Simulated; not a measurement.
Species: In29+. Configuration: [Ne] 3s2 3p5 3d2 4s1 (not the ground configuration).

All-electron calculation, Dirac Kohn-Sham, PBE, spin-unpolarised, spherical densities, point nucleus; open shells fill j = l - 1/2 first. Program: a radial shooting solver on a logarithmic mesh with Libxc functionals.

Energy parts (hartree):
part                        energy
total                  -5279.60256
kinetic                 5580.19129
electron-nucleus      -11748.99462
Hartree                 1001.35150
exchange-correlation    -112.15073

Orbitals (lengths in bohr, moments of r in powers of bohr; <r^-3> diverges for s and p1/2):
orbital,occ.,eigenvalue (hartree),<r^-3>,<r>,<1/r>
1s1/2,2,-1071.129,-,0.02971,51.86
2s1/2,2,-203.1755,-,0.1271,12.10
2p1/2,2,-193.3126,-,0.1075,12.06
2p3/2,4,-185.4540,4077,0.1127,11.27
3s1/2,2,-71.70685,-,0.3204,4.670
3p1/2,2,-68.00429,-,0.3071,4.601
3p3/2,3,-66.23242,938.9,0.3155,4.405
3d3/2,2,-60.42112,155.2,0.2782,4.279
3d5/2,0,-60.01908,145.6,0.2807,4.228
4s1/2,1,-35.63891,-,0.6251,2.357
4p1/2,0,-34.10034,-,0.6211,2.317
4p3/2,0,-33.48619,328.1,0.6329,2.246
5s1/2,0,-21.33807,-,1.030,1.431

The highest occupied level is 4s1/2 at -969.78 eV. The configuration is held as typed, so some empty levels lie below it. Summed over all electrons, <r^2> = 1.546 bohr^2, which gives a Langevin (diamagnetic) susceptibility term of -1.22 x 10^-6 cm^3/mol.

Time and hardware: the calculation behind this took 0.06 s of wall time on one thread (processor not recorded).
